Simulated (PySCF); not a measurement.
CaF2 (SMILES [F][Ca][F]), singlet, geometry from GFN2-xTB (such geometries of metal compounds can be far from the true shape).

The PySCF input:
```python
from pyscf import gto, scf

mol = gto.M(
    atom='''
Ca    0.48463727   -0.07969732   -0.18176975
F    -0.72534756    1.23563849   -0.79918929
F    -0.35162414   -1.05853334    1.20312207
''',
    basis='sto-3g',
    verbose=4,
    symmetry=True,
)

mf = scf.RHF(mol)
mf.kernel()
mf.analyze()
```

Problem. Estimate the dipole moment that HF/STO-3G (PySCF) returns for this input.

Solution. 5.11 D

Problem. What HOMO energy does HF/STO-3G give?

Solution. -6.85 eV

Problem. Predict the total energy from HF/STO-3G.

Solution. -865.8424 Eh

Problem. What number of basis functions does HF/STO-3G give?

Solution. 23
